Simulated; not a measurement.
Two structures of CH$_{2}$ClFI (charge -1), singlet, reached by relaxing down either side of one saddle point (PBE0-D4/def2-TZVPD). Energies are electronic, without zero-point energy. Basis: def2-TZVPPD and def2-QZVPPD; cores frozen in the correlated methods. Filled d shells of the heavier atoms are correlated. Core potentials replace the inner electrons of the atoms past krypton. The def2 sets are not built for correlating such inner shells, so the correlated values are less sure here. Extrapolation: Hartree–Fock as exp(−7.88 √X), correlation as X^−2.97. First:

```
atom    x (Å)    y (Å)    z (Å)
  I1  -0.4790  -2.1941   0.8347
  C2  -0.1302  -0.2939  -0.1968
  F3  -0.4538  -0.4417  -1.5036
 Cl4   0.8988   2.5405   0.6432
  H5   0.9211  -0.0568  -0.0681
  H6  -0.7569   0.4460   0.2907
```

Second:

```
atom    x (Å)    y (Å)    z (Å)
  I1  -0.5642  -2.8167   1.3088
  C2   0.0703   0.4276  -0.2704
  F3  -0.1513   0.6351  -1.5979
 Cl4   0.6800   1.9436   0.4561
  H5   0.8207  -0.3460  -0.1275
  H6  -0.8554   0.1563   0.2309
```

**Question.** Which bonds change from the first to the second?

**Answer.** [CH₂FI ([F][CH2][I]) + Cl]⁻ → [CH₂ClF ([F][CH2][Cl]) + I]⁻; bonds formed: C2–Cl4; bonds broken: I1–C2.

**Question.** Give the saddle point's structure and its height above each. (Judge from chemistry; the value comes from the calculation.)

**Answer.** By the calculation: 8.50 kcal/mol above the first and 22.03 kcal/mol above the second (CCSD(T) at an estimated basis limit (MP2 extrapolated from triple and quadruple zeta, plus CCSD(T) − MP2 in triple zeta)).
I1  (-0.615, -2.466, 0.581)
C2  (-0.022, -0.016, -0.078)
F3  (-0.299, -0.028, -1.358)
Cl4  (0.715, 2.335, 0.071)
H5  (1.001, -0.179, 0.202)
H6  (-0.781, 0.355, 0.583)
(Å)

The T1 diagnostic stays at or below 0.015. The start structure is not quite a true minimum (one mode of 58i cm⁻¹).

Labels in which every atom is bracketed show which atoms are joined, not bond orders.

For scale, one of the runs: CCSD(T)/def2-TZVPPD, 221 basis functions (an equivalent command: `dft run in.yaml --threads 4`). Hardware: 4 CPU threads, shared host. Wall time 62 s; peak host memory 2.6 GiB.
